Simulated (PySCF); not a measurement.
C₂H₁₁GeNSi.
Atom-mapped SMILES: `[CH3:1][CH2:2][NH:3][SiH2:4][GeH3:5]` (hydrogens: H6, H7, H8 on C1; H9, H10 on C2; H11 on N3; H12, H13 on Si4; H14, H15, H16 on Ge5)

Structure used (PBE0-D3(BJ)/def2-SVP), in Å, numbered top down from 1:
```
atom  x, y, z in Å
C1    -2.147   -0.032    0.563
C2    -1.072   -0.364   -0.463
N3    -0.292    0.768   -0.917
Si4    1.077    1.436   -0.090
Ge5    2.581   -0.311    0.517
H6    -2.710   -0.932    0.857
H7    -1.705    0.406    1.471
H8    -2.866    0.698    0.158
H9    -0.380   -1.112   -0.036
H10   -1.532   -0.860   -1.336
H11   -0.798    1.387   -1.542
H12    1.743    2.387   -1.032
H13    0.781    2.213    1.166
H14    2.918   -1.205   -0.693
H15    3.896    0.287    1.056
H16    2.001   -1.217    1.623
```

Method used: core-valence-separated Tamm–Dancoff BHandHLYP/aug-pcX-1 (pcseg-1 on H, def2-SVPD on Si, def2-SVPD on Ge) in PySCF, non-relativistic, gas phase, PBE0-D3(BJ)/def2-SVP geometry. BHandHLYP without relativity tends to put these K edges a few eV too low, so spacings mean more than positions.

The lowest roots of each edge with f over 0.003 (five at most, numbered afresh; weaker and dark ones are left out), with transition dipoles (au) in the frame of the coordinates:

| root | edge | E (eV) | μx | μy | μz |
| --- | --- | --- | --- | --- | --- |
| 1 | C | 285.27 | 0.0287 | -0.0071 | -0.0222 |
| 2 | C | 285.94 | -0.0079 | 0.0527 | -0.0278 |
| 3 | C | 286.06 | -0.0429 | -0.0268 | -0.0364 |
| 4 | C | 286.25 | 0.0005 | 0.0483 | 0.0155 |
| 5 | C | 286.88 | 0.0463 | -0.0171 | 0.0480 |
| 6 | N | 399.06 | 0.0066 | -0.0321 | 0.0081 |
| 7 | N | 400.14 | -0.0352 | 0.0019 | -0.0409 |
| 8 | N | 400.49 | -0.0197 | 0.0092 | 0.0072 |
| 9 | N | 400.86 | -0.0155 | 0.0155 | 0.0201 |
| 10 | N | 401.39 | 0.0026 | 0.0171 | 0.0046 |

Q: What are the oscillator strengths?

A: f = (2/3) ΔE |μ|², with ΔE in hartree (27.2114 eV):

```
root  ΔE (Eh)  |μ|² (au)      f  core hole on
   1  10.4834   0.001367  0.010            C1
   2  10.5080   0.003613  0.025            C1
   3  10.5124   0.003884  0.027            C1
   4  10.5197   0.002573  0.018            C2
   5  10.5425   0.004740  0.033            C2
   6  14.6653   0.001140  0.011            N3
   7  14.7049   0.002915  0.029            N3
   8  14.7176   0.000525  0.005            N3
   9  14.7314   0.000885  0.009            N3
  10  14.7510   0.000320  0.003            N3
```

Q: Molecules are fixed in this frame and the field points along x. What effective strengths 3 f cos²θ do the roots have (θ between field and μ)?

A: root 1 (C1): 0.017, root 2 (C1): 0.001, root 3 (C1): 0.039, root 4 (C2): 0.000, root 5 (C2): 0.045, root 6 (N3): 0.001, root 7 (N3): 0.036, root 8 (N3): 0.011, root 9 (N3): 0.007, root 10 (N3): 0.000. Root 5 is the strongest. Averaged over all orientations cos²θ is 1/3, which gives f back.

 Relativistic effects, spin–orbit coupling among them, are left out although an element past zinc is present.

One conformer stands for the species.

Run time: the PySCF run behind this (16 atoms in its input) needed 27 s of wall time on one thread (processor not recorded).
